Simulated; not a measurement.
A set of 12 reactions (silylene extrusion), with CCSD(T)/CBS values in kJ/mol:

| reaction | ΔE |
| --- | --- |
| `C[Si](C)(O)[SiH3]` → `C[Si]C` + `O[SiH3]` | 238.4 |
| `[CH3][SnH2][SiH2]Cl` → `[CH3][SnH3]` + `[SiH]Cl` | 223.3 |
| `F[SiH](F)/C=C\[SiH3]` → `F/C=C/[SiH3]` + `F[SiH]` | 423.2 |
| `N[SiH2]OBF` → `OBF` + `N[SiH]` | 263.3 |
| `CO[SiH](C)S` → `COC` + `[SiH]S` | 355.9 |
| `C[SiH](Cl)[SbH2]` → `C[Si]Cl` + `[SbH3]` | 228.9 |
| `C[Si@H](O)[Si@H](O)F` → `O[SiH2]F` + `C[Si]O` | 165.1 |
| `C[Si@H](O)[Si@H](O)F` → `C[SiH2]O` + `O[Si]F` | 119.9 |
| `[BH3-][O+]([SiH3])[SiH3]` → `[BH3-][OH+][SiH3]` + `[SiH2]` | 333.4 |
| `[CH3][SnH2][SiH2]Cl` → `[CH3][SnH2][Cl]` + `[SiH2]` | 253.9 |
| `C[SiH](O)Cl` → `C[Si]Cl` + H₂O | 294.6 |
| `CO[SiH2][SnH3]` → `CO[SiH]` + `[SnH4]` | 201.7 |

Isolated molecules relaxed with PBE0-D4/def2-TZVP; ΔE leaves out vibrations. CBS: MP2 limit from def2 TZ/QZ plus the TZ coupled-cluster correction, frozen cores. This one scheme is used for every species. Double bonds are as drawn, so ΔE can hold a change between cis and trans. Functionals use def2-TZVPP. B3LYP here is the variant with VWN-RPA as its local correlation; programs differ in this. def2 core potentials past Kr. For Sb, Sn outer-core shells are correlated without core-valence functions, which leaves a few kJ/mol of doubt a bond. Each species was taken in one conformer, which may not be the lowest.

**Question.** Give the mean, mean absolute and largest difference (level minus CCSD(T)/CBS, kJ/mol) for: PBE-D4, r2SCAN-D4, PBE0-D4, B3LYP-D4, PBE, PBE0, B3LYP, HF/def2-TZVPP, MP2/def2-TZVPP, SCS-MP2/def2-TZVPP, SCS-MP2/def2-QZVPP, HF/CBS(def2), MP2/CBS(def2), CCSD/CBS(def2). (An estimate is asked.)

**Answer.** Computed: 
| level | mean | mean absolute | largest |
| --- | --- | --- | --- |
| PBE-D4 | -5.9 | 12.2 | -28.5 |
| r2SCAN-D4 | 13.7 | 13.7 | 22.6 |
| PBE0-D4 | 7.2 | 9.6 | 20.6 |
| B3LYP-D4 | -8.4 | 8.4 | -17.9 |
| PBE | -15.9 | 16.5 | -40.4 |
| PBE0 | -1.7 | 7.5 | -18.7 |
| B3LYP | -24.3 | 24.3 | -37.1 |
| HF/def2-TZVPP | -15.6 | 18.5 | -34.9 |
| MP2/def2-TZVPP | 9.7 | 9.7 | 15.4 |
| SCS-MP2/def2-TZVPP | -1.6 | 4.7 | 8.8 |
| SCS-MP2/def2-QZVPP | 3.3 | 4.9 | 10.5 |
| HF/CBS(def2) | -15.1 | 18.5 | -35.7 |
| MP2/CBS(def2) | 17.6 | 17.6 | 24.6 |
| CCSD/CBS(def2) | -2.0 | 2.4 | -5.6 |

The largest T1 diagnostic in the set is 0.016, for `[SiH]S` (customary mark 0.02).

CCSD(T)/CBS is a level of theory with its own doubt, and the functionals carry their triple-zeta basis error, so these figures describe this set and don't rank the functionals.

Wall times of runs on species here (3 to 15 atoms): PBE0-D4/def2-TZVPP single point (32 runs), 0.2 to 9 s each on 2 to 4 threads, plus one NVIDIA H100 GPU for 3 of the runs; r2SCAN-D4/def2-TZVPP single point (32 runs), 0.45 to 12 s each on 2 to 4 threads, plus one NVIDIA H100 GPU for 3 of the runs; MP2/def2-QZVPP single point (20 runs), 3.5 to 25 s each on 2 to 4 threads, plus one NVIDIA H100 GPU for 4 of the runs; PBE0-D4/def2-TZVP vibrational analysis (26 runs), 0.8 s to 3.2 min each on 2 to 4 threads, plus one NVIDIA H100 GPU for one of the runs. They ran on various AMD EPYC and Arm Neoverse processors (where recorded). Some hosts and some GPUs were shared, so the times are rough. The program was a development build.
